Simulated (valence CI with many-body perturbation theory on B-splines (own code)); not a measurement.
# Hyperfine factors and g values of Bk LVI

Computed by valence CI with perturbative core correlation (CI+MBPT): six valence electrons over a frozen Dirac-Fock core [Kr], radial functions for each j: 7 s, 7 p, 8 d, 6 f, 4 g, 1 h, with the one-electron correlation potential Σ1 (screened to all orders), the two-electron term Σ2, the three-electron term Σ3, Breit, model QED; selected single and double excitations, second order for the rest, scaled by the run's own slope (own B-spline code, finite nucleus).

No measured spectrum was set against this ion. As an estimate, large intervals hold to a few tenths of a per cent, small ones and those within an open d or f shell to about a per cent. Among the levels kept, up to 670 cm⁻¹ of a level comes from second order outside the variational space, and about a tenth of that is noise between levels of different J, which matters for small intervals. The list stops below the first excitations out of the core. Only levels of the ground parity were solved; by the run's estimate the other parity begins above the list, which can be wrong where configurations are misplaced.

A/g_I is the dipole constant over the nuclear g factor μ/I (μ in nuclear magnetons, uniformly magnetised nucleus), B/Q the quadrupole constant per barn. Both hold the static response of the core; the bare values leave it out. Large factors of s and p1/2 electrons are usually good to 5 to 10 %; those of open d and f shells near neutrality can be off by tens of per cent, and small factors of p3/2, d and f electrons come from cancelling terms and can be off by a factor of two or in sign, in half-filled shells by more. B is blank for J = 1/2, where it vanishes, and for nearly pure S terms. Energies count from the lowest level. Levels with J = 0 are left out.

Levels are named by their leading jj configuration (3d3/2^4 stands for four electrons in 3d with j = 3/2), which in mixed levels can hold well under half, so a name can repeat and another be missing. Letters in brackets count levels of one name in rising energy.

```tsv
Level	E (cm⁻¹)	g	A/g_I (MHz)	A/g_I bare	B/Q (MHz/b)	B/Q bare
(4d3/2^4 4d5/2^2) J=4	0	1.216	27800	29200	53100	51000
(4d3/2^4 4d5/2^2) J=2	35121	1.231	27400	28900	-34700	-33200
(4d3/2^3 4d5/2^3) J=3 [a]	565960	1.315	15800	17800	-3260	-3380
(4d3/2^3 4d5/2^3) J=4 [a]	569420	1.188	29000	30000	52400	50900
(4d3/2^3 4d5/2^3) J=1 [a]	588460	1.219	30700	32100	-18600	-17700
(4d3/2^3 4d5/2^3) J=5	608150	1.129	36600	37300	30600	29800
(4d3/2^3 4d5/2^3) J=6	611170	1.097	41600	42100	-61000	-59200
(4d3/2^3 4d5/2^3) J=2 [a]	638380	1.005	50800	50600	-38300	-36700
(4d3/2^3 4d5/2^3) J=3 [b]	646660	1.068	44600	44900	2940	2410
(4d3/2^3 4d5/2^3) J=1 [b]	708360	1.279	13400	15000	39700	38200
(4d3/2^3 4d5/2^3) J=4 [b]	712090	1.052	46800	47000	-54100	-52500
(4d3/2^3 4d5/2^3) J=2 [b]	716060	1.119	38100	38700	79000	76300
(4d3/2^3 4d5/2^3) J=3 [c]	716480	1.057	46400	46600	-64800	-62300
(4d3/2^2 4d5/2^4) J=2 [a]	1157300	1.421	776	3400	-18900	-18200
(4d3/2^2 4d5/2^4) J=4 [a]	1186000	1.107	38700	39200	17400	17200
(4d3/2^2 4d5/2^4) J=3 [a]	1195800	1.202	26800	28000	-16800	-16200
(4d3/2^2 4d5/2^4) J=5	1207800	1.087	42600	43000	-39200	-37700
(4d3/2^2 4d5/2^4) J=6	1225200	1.053	46300	46500	-54000	-51900
(4d3/2^2 4d5/2^4) J=3 [b]	1236700	0.991	53000	52800	-1670	-1580
(4d3/2^2 4d5/2^4) J=1	1238900	0.978	54900	54600	-16500	-15900
(4d3/2^2 4d5/2^4) J=4 [b]	1254700	1.039	48900	49000	1670	1360
(4d3/2^2 4d5/2^4) J=2 [b]	1258900	1.050	47100	47200	-37400	-36200
(4d3/2^2 4d5/2^4) J=2 [c]	1313000	0.909	63300	62500	5400	5370
(4d3/2^2 4d5/2^4) J=4 [c]	1335100	1.156	32900	33800	-65900	-63600
(4d3/2^2 4d5/2^4) J=2 [d]	1406900	1.034	47900	47900	56200	54300
```

The calculation behind this took 19 min of wall time on one thread of Intel Xeon at 2.3 GHz. The host was shared with other jobs.
